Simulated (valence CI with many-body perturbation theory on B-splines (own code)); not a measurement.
## From CI to CI+MBPT in Sg⁷⁵⁺

Computed by valence CI with perturbative core correlation (CI+MBPT): three valence electrons over a frozen Dirac-Fock core [Ar] 3d10, radial functions for each j: 11 s, 11 p, 9 d, 7 f, 5 g, 2 h, 1 i, with the one-electron correlation potential Σ1 (screened to all orders), the two-electron term Σ2, the three-electron term Σ3, Breit, model QED; selected single and double excitations, second order for the rest (own B-spline code, finite nucleus).

No measured spectrum was set against this ion. As an estimate, large intervals hold to a few tenths of a per cent, small ones and those within an open d or f shell to about a per cent.

Each rung adds one term. CI alone is the Dirac-Coulomb CI over the frozen core; QED comes last and gives the full result, which names the levels. Energies are above (4s^2 4p1/2) J=1/2 on the same rung, in eV.

Levels are named by their leading jj configuration (3d3/2^4 stands for four electrons in 3d with j = 3/2), which in mixed levels can hold well under half, so a name can repeat and another be missing. Letters in brackets count levels of one name in rising energy.

```
                     Level  CI alone    + Σ1    + Σ2    + Σ3  + Breit    Full
        (4s 4p1/2^2) J=1/2     193.2   192.9   192.8   192.8    197.8   192.8
        (4s^2 4p3/2) J=3/2     703.9   704.6   705.0   705.0    697.5   697.5
(4s 4p1/2 4p3/2) J=3/2 [a]     871.8   872.3   873.3   873.3    870.7   865.7
    (4s 4p1/2 4p3/2) J=5/2     887.6   888.0   888.6   888.6    885.7   880.7
(4s 4p1/2 4p3/2) J=3/2 [b]     906.5   907.0   907.0   907.0    904.1   899.2
    (4s 4p1/2 4p3/2) J=1/2     909.8   910.3   909.8   909.8    907.2   902.2
        (4s^2 4d3/2) J=3/2     991.5   991.8   991.0   991.0    983.3   981.6
     (4p1/2^2 4p3/2) J=3/2    1098.8  1099.0  1098.7  1098.8   1100.8  1090.9
        (4s^2 4d5/2) J=5/2    1121.4  1121.9  1121.4  1121.4   1111.5  1110.2
(4s 4p1/2 4d3/2) J=3/2 [a]    1144.0  1144.0  1144.6  1144.7   1141.8  1135.2
    (4s 4p1/2 4d3/2) J=5/2    1159.2  1159.2  1159.6  1159.6   1156.3  1149.8
    (4s 4p1/2 4d3/2) J=1/2    1181.6  1181.6  1180.9  1180.9   1178.0  1171.4
(4s 4p1/2 4d3/2) J=3/2 [b]    1186.4  1186.4  1185.7  1185.7   1182.7  1176.1
(4s 4p1/2 4d5/2) J=5/2 [a]    1291.1  1291.4  1291.5  1291.5   1286.5  1280.2
    (4s 4p1/2 4d5/2) J=7/2    1303.8  1304.1  1303.9  1303.9   1298.4  1292.2
(4s 4p1/2 4d5/2) J=5/2 [b]    1313.2  1313.5  1313.2  1313.2   1308.0  1301.8
    (4s 4p1/2 4d5/2) J=3/2    1315.7  1316.0  1315.4  1315.4   1310.5  1304.2
     (4p1/2^2 4d3/2) J=3/2    1365.2  1364.9  1364.7  1364.7   1366.8  1355.2
        (4s^2 4f5/2) J=5/2    1407.5  1408.0  1407.5  1407.4   1396.5  1394.9
```

Problem. How does the ionisation energy move along the ladder, and which term matters most?

Solution. CI alone 6582.7, + Σ1 6585.3, + Σ2 6585.6, + Σ3 6585.6, + Breit 6571.9, + QED 6570.7 eV. The largest step is Breit, -13.7 eV. NIST lists 6570 ± 100 eV (theoretical).

Time and hardware: the run behind this took 1.7 min of wall time on one thread of Arm Neoverse V2. The host was shared with other jobs.
